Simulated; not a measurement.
Cartesian coordinates in Å:
```
Al 0.9809 -1.5128 -0.5918
C 0.3751 0.3597 -0.4477
Si 1.5461 1.7832 -0.2017
S -0.1722 -0.3289 1.2006
Si -2.2492 -0.7062 0.7900
H 0.0023 -2.5530 -1.2783
H 2.4610 -1.8397 -0.1358
H -0.4973 0.6360 -1.0427
H 0.8910 2.9588 0.4367
H 2.6729 1.3479 0.6638
H 2.0723 2.1911 -1.5326
H -2.9570 0.5976 0.7683
H -2.3791 -1.3760 -0.5248
H -2.7467 -1.5576 1.8960
```

Charge 0, multiplicity 1. The bonds changed during the relaxation, so this is another structure than the one it started from.

Question: List the PBE/def2-TZVPP orbital energies in eV. (An estimate is asked.)

Answer: the program gave: Occupied: -2396.73, -1780.57, -1779.50, -1506.15, -269.60, -209.65, -155.80, -155.69, -155.61, -138.29, -137.26, -106.44, -95.07, -94.99, -94.99, -93.99, -93.99, -93.98, -68.52, -68.34, -68.30, -19.88, -15.93, -13.65, -12.87, -11.07, -10.12, -9.60, -9.08, -8.65, -8.48, -8.31, -7.95, -7.47, -6.94, -6.05. Lowest empty: -1.50, -1.47, -0.94, -0.20, -0.12, 0.16, 0.43, 0.53.
